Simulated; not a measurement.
Reactions of ClH₇N₂Si₂, SMILES `N[Si](N)([SiH3])Cl`.

Gas-phase electronic energies from the program, PBE0-D4/def2-TZVP geometries. CBS: MP2 limit from def2 TZ/QZ plus the TZ coupled-cluster correction, frozen cores. This one scheme is used for every species. DFT in def2-TZVPP. For As, Ga outer-core shells are correlated without core-valence functions, which leaves a few kJ/mol of doubt a bond. Scalar relativity is left out up to krypton. Each species was taken in one conformer, which may not be the lowest. Close contacts that the SMILES don't draw, and that count in the energies: Ga···O 2.24 Å in `O[SiH2][CH2][GaH2]`.

| reaction | B2PLYP (kJ/mol) | ωB97X-V (kJ/mol) | CCSD(T)/CBS(def2) (kJ/mol) |
| --- | --- | --- | --- |
| `N[Si](N)([SiH3])Cl` + `O[SiH2][CH2][GaH2]` → `N[Si](N)(O)Cl` + `[SiH3][SiH2][CH2][GaH2]` | -9 | -7 | -8 |
| `N[Si](N)([SiH3])Cl` + `[CH3][AlH][SH]` → `[CH3][AlH][S][SiH3]` + `N[SiH](N)Cl` | -67 | -65 | -68 |
| `N[Si](N)([SiH3])Cl` + `N[SiH](Cl)O[SiH3]` → `N[Si]([SiH3])(Cl)O[SiH3]` + `N[SiH](N)Cl` | 0 | 0 | 1 |
| `N[Si](N)([SiH3])Cl` + H–F → `N[Si](N)(F)[SiH3]` + HCl | -49 | -46 | -40 |
| `N[Si](N)([SiH3])Cl` + `COB(N)O` → `COB(N)O[SiH3]` + `N[SiH](N)Cl` | -101 | -93 | -95 |
| `N[Si](N)([SiH3])Cl` + arsine → `[SiH3][AsH2]` + `N[SiH](N)Cl` | -39 | -33 | -37 |
| `N[Si](N)([SiH3])Cl` + `C#C[SiH](F)OC` → `N[Si](N)(F)[SiH3]` + `C#C[SiH](Cl)OC` | 3 | 2 | 4 |
| `N[Si](N)([SiH3])Cl` + H₂O → `N[Si](N)(O)Cl` + SiH₄ | -131 | -125 | -121 |
| `N[Si](N)([SiH3])Cl` + `[NH2][Al]([OH])[F]` → `[NH2][Al]([F])[O][SiH3]` + `N[SiH](N)Cl` | -126 | -117 | -119 |
| `N[Si](N)([SiH3])Cl` + `NC1=C[SiH2]O1` → `[SiH3]C1=C[SiH2]O1` + `N[Si](N)(N)Cl` | -75 | -65 | -80 |

Largest T1 diagnostic: 0.014, for `[SiH3]C1=C[SiH2]O1`.

Wall times of runs on species here (2 to 14 atoms): PBE0-D4/def2-TZVPP single point (25 runs), 0.15 to 14 s each on 2 to 4 threads, plus one NVIDIA H100 GPU for 4 of the runs; PBE0-D4/def2-TZVP vibrational analysis (21 runs), 0.8 s to 3.4 min each on 2 to 4 threads, plus one NVIDIA H100 GPU for 2 of the runs. They ran on various AMD EPYC, Arm Neoverse and Intel Xeon processors (where recorded). Some hosts and some GPUs were shared, and the program was a development build.
